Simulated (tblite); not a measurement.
Species: C₃H₁₂OSi₂.
Bonds: C1–O2, O2–C3, C3–C4, C4–Si5, C4–Si6. Hydrogens: H7, H8, H9 on C1; H10, H11 on C3; H12 on C4; H13, H14, H15 on Si5; H16, H17, H18 on Si6.

Computed with GFN2-xTB (tblite), gas phase: nudged elastic band of 9 images (0 to 8), spring 0.2 eV/Å², climbing image at the end, force threshold 0.05 eV/Å. No saddle search or frequency run followed, so the top image need not be a first-order saddle, and its height can exceed the method's true barrier by a kcal/mol or more.

The band describes a rotation about C3–O2 (sp3 carbon bound to oxygen, ether oxygen), followed by the dihedral C4–C3–O2–C1, from the optimised start (172°) to a second optimised geometry at -79°.

**Question.** Give the energy profile along the converged band.

**Answer.** 
| image | dihedral (°) | E (kJ/mol) | C3–O2 (Å) | C4···C1 (Å) | largest true force (eV/Å) |
| --- | --- | --- | --- | --- | --- |
| 0 | 172 | 0.00 | 1.410 | 3.64 | 0.01 |
| 1 | -175 | 1.52 | 1.409 | 3.64 | 0.04 |
| 2 | -161 | 4.77 | 1.411 | 3.62 | 0.05 |
| 3 | -147 | 8.65 | 1.415 | 3.58 | 0.04 |
| 4 | -130 | 10.85 | 1.420 | 3.51 | 0.04 |
| 5 | -115 | 9.83 | 1.421 | 3.41 | 0.04 |
| 6 | -100 | 6.51 | 1.420 | 3.28 | 0.05 |
| 7 | -87 | 3.48 | 1.417 | 3.15 | 0.05 |
| 8 | -79 | 2.61 | 1.415 | 3.09 | 0.01 |

Barriers of this band. The top is image 4 at -130°: 10.85 kJ/mol forward and 8.24 kJ/mol back; the end lies 2.61 kJ/mol above the start. The central bond is 0.010 Å longer at the top than at the start.

**Question.** What rate follows at 298 K for crossing this barrier forward?

**Answer.** Taking the electronic barrier for the free energy of activation (no zero-point or entropy terms, transmission 1), rate = (kT/h)·exp(−ΔE/kT) ≈ 8 × 10^10 s⁻¹, whose inverse is 1 × 10^-11 s. An error of 1 kcal/mol in the barrier changes this by a factor of 5, and the method and the loose band can each miss by that much or more.

**Question.** How would the two end points share their population at 298 K, from these energies alone?

**Answer.** exp(−ΔE/kT) with ΔE = 0.027 eV gives 0.35 for the higher one (end) against 1 for the lower, without vibrational, rotational or degeneracy terms. GFN2-xTB can put conformers this close in the wrong order.

What follows is the cost of the whole band run. The run took 2.7 s on one thread of an Intel Xeon 6975P-C, no GPU (shared host), and the process peaked at 0.19 GiB of memory.
